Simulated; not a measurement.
Exchange energies: the exact (Fock) value of the Kohn-Sham orbitals and density-functional approximations, as 100 (|E| - |E exact|)/|E exact|, negative where the magnitude is too small. Species: Mg2+ [Ne]; Si3+ [Ne] 3s1; Tl3+ [Xe] 4f14 5d10. Method: non-relativistic Kohn-Sham, exchange-only LDA, spin-polarised, spherical densities, point nucleus; computed with a radial shooting solver on a logarithmic mesh with Libxc functionals. Every spin shell is full or empty, so the densities are truly spherical. Functionals are evaluated on that one density, not self-consistently.

exact (hartree): Mg2+ -15.5718; Si3+ -19.4183; Tl3+ -351.314
LDA: Mg2+ -8.64; Si3+ -8.41; Tl3+ -3.79
revPBE: Mg2+ +0.02; Si3+ -0.06; Tl3+ -0.27
PW91: Mg2+ -0.11; Si3+ -0.14; Tl3+ +0.03
AM05: Mg2+ -7.38; Si3+ -7.25; Tl3+ -3.59
B86b: Mg2+ +0.16; Si3+ +0.11; Tl3+ -0.01
TPSS: Mg2+ +0.41; Si3+ +0.30; Tl3+ -0.44
revTPSS: Mg2+ -0.19; Si3+ -0.34; Tl3+ -0.90
r2SCAN: Mg2+ +0.20; Si3+ +0.08; Tl3+ -0.18
MS2: Mg2+ +0.29; Si3+ +0.18; Tl3+ -0.67
Tao-Mo: Mg2+ +0.11; Si3+ -0.03; Tl3+ -0.84

Run times: 3 timed runs behind this took 0.15 to 0.38 s of wall time each, on one thread of Arm Neoverse N1. The hosts were shared, so the times are rough.
